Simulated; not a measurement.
Two structures of CH4BClO, singlet, reached by relaxing down either side of one saddle point (PBE0-D4/def2-TZVP). Energies are electronic, without zero-point energy. Basis: def2-TZVPP and def2-QZVPP; cores frozen in the correlated methods. Extrapolation: Hartree–Fock as exp(−7.88 √X), correlation as X^−2.97. First:

```
8
angstrom
B 0.4289 -0.1939 1.1854
H 1.5211 0.2020 0.9037
O -0.5687 -0.2478 0.3014
C -0.3973 0.1645 -1.0422
H 0.6219 0.5133 -1.2265
Cl 0.1144 -0.7286 2.8276
H -1.1023 0.9701 -1.2525
H -0.6181 -0.6797 -1.6970
```

Second:

```tsv
atom	x (Å)	y (Å)	z (Å)
B1	-0.9096	0.2551	0.9363
H2	2.1797	-0.7639	-0.3285
O3	-0.3648	-0.8222	0.3879
C4	-0.8047	0.2739	-0.5624
H5	2.7797	-0.4610	-0.6550
Cl6	-1.2940	0.8282	2.5068
H7	-1.6203	-0.0415	-1.2062
H8	0.0339	0.7314	-1.0790
```

Q: Which bonds change from the first to the second?

A: CH₄BClO ([CH3][O][BH][Cl]) → CH₂BClO ([Cl][B]1[CH2][O]1) + H₂; bonds formed: B1–C4, H2–H5; bonds broken: B1–H2, C4–H5.

Q: Give the saddle point's structure and its height above each. (Judge from chemistry; the value comes from the calculation.)

A: The calculation gives: 3.080 eV above the first and 1.058 eV above the second (CCSD(T) at an estimated basis limit (MP2 extrapolated from triple and quadruple zeta, plus CCSD(T) − MP2 in triple zeta)).
| atom | x (Å) | y (Å) | z (Å) |
| --- | --- | --- | --- |
| B1 | 0.1738 | -0.1532 | 0.6428 |
| H2 | 1.4505 | -0.4368 | 0.5177 |
| O3 | -0.6158 | -1.1103 | -0.0229 |
| C4 | -0.5378 | 0.0759 | -0.7651 |
| H5 | 1.1287 | 0.2438 | -0.1143 |
| Cl6 | -0.1083 | 0.6602 | 2.1938 |
| H7 | -1.3956 | 0.7429 | -0.6963 |
| H8 | -0.0956 | -0.0224 | -1.7559 |

T1 diagnostic: at most 0.015.

Labels in which every atom is bracketed show which atoms are joined, not bond orders.

For scale, one of the runs: CCSD(T)/def2-TZVPP, 191 basis functions, launched by `dft run in.yaml --threads 2 --pin off --events-out ev --progress --plain --max-ram 4352MiB`. Time: 46 s of wall clock on 2 CPU threads of an Arm Neoverse V2; the host was shared. Peak host memory: 2.1 GiB.
